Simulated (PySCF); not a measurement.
# Unknown compound

Molecular formula: C8H12. Simulated spectra:

$^{1}$H NMR (400 MHz, computed): δ 5.80 (d, 1H), 2.46 (m, 1H), 2.24 (m, 1H), 1.78 (s, 3H), 1.60 (m, 1H), 1.50 (m, 1H), 1.25 (m, 1H), 1.00 (m, 1H), 0.93 (m, 1H), 0.88 (m, 1H).

$^{13}$C{$^{1}$H} NMR (computed): δ 159.6 (C), 141.2 (CH), 51.5 (CH2), 48.9 (CH), 44.8 (CH), 29.8 (CH2), 26.8 (CH2), 16.7 (CH3).

Rapidly exchanging positions averaged, non-relativistic Hamiltonian, one computed conformer, gas phase. NMR shieldings at CAM-B3LYP/pcSseg-1/GIAO; PBE0-D3(BJ)/def2-SVP geometry; PySCF.

Shifts are taken against calculated references (same method and geometry level): $^{1}$H (σ = 31.33 ppm), $^{13}$C (σ = 182.45 ppm) vs TMS.

Problem. Deduce the structure.

Solution. 
The formula gives 3 degrees of unsaturation (2 rings in the answer). 8 carbon signals for 8 carbons: no two carbons are equivalent. Carbon types of the structure: 1 × C, 3 × CH, 3 × CH2, 1 × CH3, which accounts for all hydrogens. δC 159.6: fully substituted alkene carbon; as expected for a trigonal carbon in a double bond. δC 141.2: alkene CH; as expected for a trigonal carbon in a double bond. δC 51.5, 29.8, 26.8: sp3 CH2 in a ring; aliphatic region, no heteroatom directly attached. δC 16.7: allylic methyl carbon; aliphatic region, no heteroatom directly attached. δH 5.80: hydrogen on an alkene CH; attached to an sp2 carbon and in the plane of the double bond. δH 2.46, 2.24: hydrogen on an allylic sp3 CH; allylic position. δH 1.78: hydrogen on an allylic methyl carbon; allylic position.

The compound is SMILES CC1=C[C@@H]2CC[C@H]1C2.

The shifts were computed for this structure.

Shifts are as computed, not scaled to solution data. Of 1211 compounds with measured shifts, 218 miss one by over three times the rms of a fit or turn the order of signals round; such compounds aren't used in these exercises. No couplings were computed; multiplicities are counted from neighbouring protons, with m where these are inequivalent, close in shift, in a saturated or five-membered ring or joined by F or P, and br s for small geminal =CH2 splittings.

Cost: the CAM-B3LYP/pcSseg-1 NMR shielding run behind this (20 atoms in its input) needed 55 s (wall time) on one thread (processor not recorded).
